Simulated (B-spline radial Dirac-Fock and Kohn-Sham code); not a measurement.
Ionisation of each subshell: Ac²³⁺

System: Ac²³⁺, configuration 1s2 2s2 2p6 3s2 3p6 3d10 4s2 4p6 4d10 4f14 5s2 5p4; nuclear rms radius 5.6697 fm (A = 227).

Input of the calculation (task.json; shells as n, l, electrons):

```json
{"items": [{
  "Z": 89,
  "q": 23,
  "cfg": [[1, 0, 2], [2, 0, 2], [2, 1, 6], [3, 0, 2], [3, 1, 6], [3, 2, 10], [4, 0, 2], [4, 1, 6], [4, 2, 10], [4, 3, 14], [5, 0, 2], [5, 1, 4]],
  "A": 227,
  "rrms": 5.6697,
  "do": ["binding"]
}]}
```

Command: `python xray_run.py task.json out`

Calculated with a radial atomic solver, using multi-electron Dirac-Fock with separately optimised hole states, Breit and Lamb-shift corrections added in first order. Electron correlation is not included. Energies are counted from the vacuum level. Subshells whose hole state is unreliable or did not converge are left out.

All terms are in eV, carry their sign (relaxation lowers the binding energy) and add up to the binding energy; ⟨r⟩ is the mean radius of the orbital in the initial state.

```tsv
subshell	−ε (Koopmans)	relaxation	Breit	QED	binding energy	⟨r⟩ (bohr)
K (1s)	108080.3	-88.87	-427.80	-227.60	107336.1	0.014
L1 (2s)	20567.9	-48.71	-52.27	-36.86	20430.1	0.059
L2 (2p1/2)	19804.1	-54.16	-86.28	-2.31	19661.4	0.048
L3 (2p3/2)	16548.9	-48.86	-47.34	-4.63	16448.0	0.058
M1 (3s)	5615.0	-23.22	-10.37	-8.69	5572.7	0.154
M2 (3p1/2)	5269.9	-24.63	-17.42	-0.80	5227.0	0.145
M3 (3p3/2)	4517.0	-21.85	-8.96	-1.23	4485.0	0.163
M4 (3d3/2)	3969.0	-25.18	-7.79	0.62	3936.6	0.141
M5 (3d5/2)	3814.7	-24.23	-5.18	0.23	3785.6	0.146
N1 (4s)	1833.1	-6.23	-2.52	-2.29	1822.1	0.336
N2 (4p1/2)	1677.5	-6.32	-4.21	-0.16	1666.8	0.335
N4 (4d3/2)	1229.9	-5.38	-1.46	0.18	1223.2	0.366
N5 (4d5/2)	1192.7	-5.00	-0.83	0.08	1187.0	0.376
N6 (4f5/2)	865.6	-5.64	-0.20	0.16	859.9	0.365
N7 (4f7/2)	856.2	-5.43	0.08	0.12	851.0	0.370
O1 (5s)	770.3	-0.66	-0.73	-0.64	768.2	0.674
O2,3 (5p)	670.2	-0.55	-0.74	-0.06	668.8	0.748
```

For the deepest level, K (1s), the Breit terms make up -0.399 % of the binding energy, QED -0.212 % and orbital relaxation -0.083 %.

Spin-orbit splittings: 2p 3213.3 eV, 3p 742.1 eV, 3d 151.1 eV, 4d 36.24 eV, 4f 8.93 eV.

Going to the tabulated ground configuration of the next ion removes an electron from O2,3 (5p), computed at 668.8 eV. NIST lists 670 ± 30 eV as the ionisation energy of this species (theoretical), +1.20 eV from the computed value, within the stated uncertainty.
